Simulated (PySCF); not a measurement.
Species: C8H5ClO2S.
Structure used (GFN2-xTB), in Å, numbered top down from 1:
```
atom  x, y, z in Å
C1     3.505   -1.559    0.199
C2     2.491   -0.918    0.141
C3     1.303   -0.155    0.063
C4     1.353    1.240    0.136
C5     0.197    1.997    0.048
C6    -1.032    1.372   -0.111
C7    -1.059   -0.004   -0.178
S8    -2.626   -0.812   -0.340
O9    -3.602    0.069   -0.895
O10   -2.474   -2.122   -0.882
Cl11  -3.110   -1.047    1.634
C12    0.067   -0.787   -0.092
H13    4.389   -2.122    0.251
H14    2.311    1.722    0.261
H15    0.253    3.073    0.104
H16   -1.954    1.923   -0.194
H17   -0.020   -1.859   -0.155
```

Definitions: NICS(0) = −σiso at the ring centroid; NICS(1) = −σiso and NICS(1)zz = −σzz at ±1 Å along the ring normal z. Level: GIAO PBE0/pcSseg-1 (PySCF, non-relativistic, gas phase) on the GFN2-xTB geometry, one conformer.

Ring bond lengths (Å), with Mayer bond orders in brackets: C3–C4 1.398 (1.40), C4–C5 1.384 (1.45), C5–C6 1.388 (1.42), C6–C7 1.378 (1.36), C7–C12 1.374 (1.36), C12–C3 1.396 (1.37).

Task: What do the NICS probes read (ppm)?

Result: 
| ring | type | NICS(0) | NICS(1), two faces | NICS(1)zz, two faces | rms pucker (Å) | centre to ring atoms, mean (Å) |
| --- | --- | --- | --- | --- | --- | --- |
| C3–C4–C5–C6–C7–C12 | 6-membered carbocycle; formal bonds all aromatic | -9.6 | -11.2 / -11.5 | -26.3 / -27.0 | 0.00 | 1.39 |

Task: What do they say, and how far can they be read as aromaticity?

Result: 
- C3–C4–C5–C6–C7–C12: mean NICS(1)zz -26.6 ppm, shielded. For a flat ring without four-coordinate atoms the NICS criterion counts such a value as aromatic.

Task: What does the geometric index give? Use HOMA with the parameters of Krygowski (1993).

Result: 
- C3–C4–C5–C6–C7–C12: HOMA 0.98 = 1 − EN − GEO, with mean bond length 1.386 Å, EN = α(Ropt − mean)² = 0.001 and GEO = α × variance = 0.020. The geometric and the magnetic index point the same way.

Task: What field does 1 T along the ring normal induce along that normal at the second NICS(1) probe listed for ring C3–C4–C5–C6–C7–C12, 1 Å off the ring?

Result: NICSzz × B0 = -27.0 ppm × 1 T = -27 μT, against the applied field.

Task: List the ring angles and the Hirshfeld charges of the ring atoms.

Result: 
- C3–C4–C5–C6–C7–C12: C3 119.3° (+0.019 e), C4 120.8° (-0.018 e), C5 120.0° (-0.029 e), C6 118.2° (-0.033 e), C7 123.4° (-0.032 e), C12 118.3° (-0.029 e); sum 720.0° against 720° for a flat convex ring.

Task: What are the shieldings of the ring atoms and their hydrogens in the same run (means over atoms taken as equivalent)?

Result: 
```json
{"atoms": "C3", "environment": "substituted aromatic carbon", "σ isotropic (ppm)": "57.8", "principal values of the symmetric part, first atom (ppm)": "-39.6, 41.6, 171.4"}
{"atoms": "C4", "environment": "aromatic CH carbon", "σ isotropic (ppm)": "41.1", "principal values of the symmetric part, first atom (ppm)": "-67.2, 21.5, 169.0"}
{"atoms": "C5", "environment": "aromatic CH carbon", "σ isotropic (ppm)": "51.9", "principal values of the symmetric part, first atom (ppm)": "-54.2, 31.2, 178.8"}
{"atoms": "C6", "environment": "aromatic CH carbon", "σ isotropic (ppm)": "56.2", "principal values of the symmetric part, first atom (ppm)": "-38.1, 25.2, 181.4"}
{"atoms": "C7", "environment": "substituted aromatic carbon", "σ isotropic (ppm)": "34.5", "principal values of the symmetric part, first atom (ppm)": "-35.4, 16.1, 122.7"}
{"atoms": "C12", "environment": "aromatic CH carbon", "σ isotropic (ppm)": "50.5", "principal values of the symmetric part, first atom (ppm)": "-42.9, 22.3, 172.1"}
{"atoms": "H14", "environment": "aromatic hydrogen", "σ isotropic (ppm)": "23.59", "principal values of the symmetric part, first atom (ppm)": "20.0, 22.9, 27.9"}
{"atoms": "H15", "environment": "aromatic hydrogen", "σ isotropic (ppm)": "23.87", "principal values of the symmetric part, first atom (ppm)": "20.2, 24.7, 26.7"}
{"atoms": "H16", "environment": "aromatic hydrogen", "σ isotropic (ppm)": "23.56", "principal values of the symmetric part, first atom (ppm)": "19.3, 22.9, 28.5"}
{"atoms": "H17", "environment": "aromatic hydrogen", "σ isotropic (ppm)": "23.31", "principal values of the symmetric part, first atom (ppm)": "18.6, 21.4, 29.8"}
```

The run took about 2.9 min of CPU time (one thread, shared machine). This is the whole shielding run at PBE0/pcSseg-1, SCF included.
